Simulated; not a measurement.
Computed with an electronic-structure code on PBE0-D4/def2-TZVP structures; ΔE is electronic, products minus reactants. CCSD(T)/CBS adds triple-zeta CCSD(T) − MP2 to the extrapolated MP2 energy (def2 sets, frozen cores). Functionals use def2-TZVPP. For Ge outer-core shells are correlated without core-valence functions, which leaves a few kJ/mol of doubt a bond. Scalar relativity is left out up to krypton. Each species was taken in one conformer, which may not be the lowest.

Reaction (formal exchange of groups at a B–C bond): `BC[NH][GeH3]` + `OC1CC1` → `BC1(O)CC1` + `C[NH][GeH3]`

CCSD(T)/CBS gives -36.7 kJ/mol.

Question: Another level gave -38.5 kJ/mol. Which?
A. MP2/def2-TZVPP
B. ωB97X-V/def2-TZVPP
C. SCS-MP2/def2-TZVPP
D. r2SCAN/def2-TZVPP

Answer: C. SCS-MP2/def2-TZVPP -38.5, r2SCAN -34.4, ωB97X-V -30.1, MP2/def2-TZVPP -42.9 kJ/mol.

Largest T1 diagnostic among the species: 0.012.

The D4 term adds −3.2 kJ/mol with B3LYP and −1.5 kJ/mol with PBE0; it sums over pairs of atoms, weighted by their polarisabilities, and B3LYP, whose exchange is more repulsive, gets the larger term. In def2-TZVPP, CCSD(T) changes the Hartree–Fock value by −19.8 kJ/mol (the triples alone add −5.1 kJ/mol) and MP2 changes it by −25.5 kJ/mol.

B3LYP here is the variant with VWN-RPA as its local correlation; programs differ in this.

CCSD(T)/CBS has its own doubt, a few kJ/mol and more with outer-core shells, so smaller differences from it don't rank the levels.

Wall times of runs on species here (10 to 12 atoms): PBE0-D4/def2-TZVPP single point (4 runs), 1.1 to 4 s each; wB97X-V/def2-TZVPP single point (4 runs), 3.2 to 13 s each; CCSD(T)/def2-TZVPP single point (4 runs), 28 s to 3.1 min each; PBE0-D4/def2-TZVP vibrational analysis (3 runs), 50 s to 2.8 min each. They ran on 2 to 4 threads of various Arm Neoverse and Intel Xeon processors (where recorded). Some hosts were shared with other jobs. The program was a development build.
